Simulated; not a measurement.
Reactions of `[SiH3][O][Mg][Cl]`.

Isolated molecules relaxed with PBE0-D4/def2-TZVP; ΔE leaves out vibrations. CCSD(T)/CBS adds triple-zeta CCSD(T) − MP2 to the extrapolated MP2 energy (def2 sets, frozen cores). This one scheme is used for every species. For Br, Mg outer-core shells are correlated without core-valence functions, which leaves a few kJ/mol of doubt a bond. Scalar relativity is left out up to krypton. One conformer a species, not always the lowest.

Question: Order these by ΔE at CCSD(T)/CBS, lowest first. (An estimate is asked.)
A. `[SiH3][O][Mg][Cl]` + H₂S → `[SiH3]S` + `[OH][Mg][Cl]`
B. `[SiH3][O][Mg][Cl]` + `N=CCl` → `[SiH3]/N=C/Cl` + `[OH][Mg][Cl]`
C. `[SiH3][O][Mg][Cl]` + HBr → `[Cl][Mg][Br]` + `O[SiH3]`
D. `[SiH3][O][Mg][Cl]` + H₂ → `[MgH][O][SiH3]` + HCl

Answer: C (-0.50 eV), A (+0.70 eV), B (+0.79 eV), D (+1.86 eV).

Largest T1 diagnostic: 0.013, for `[SiH3]/N=C/Cl`.

Wall times of runs on species here: PBE0-D4/def2-TZVP vibrational analysis (12 runs), 0.15 s to 2.6 min each. They ran on 2 to 4 threads of various AMD EPYC and Arm Neoverse processors (where recorded). Some shared hosts; development build.
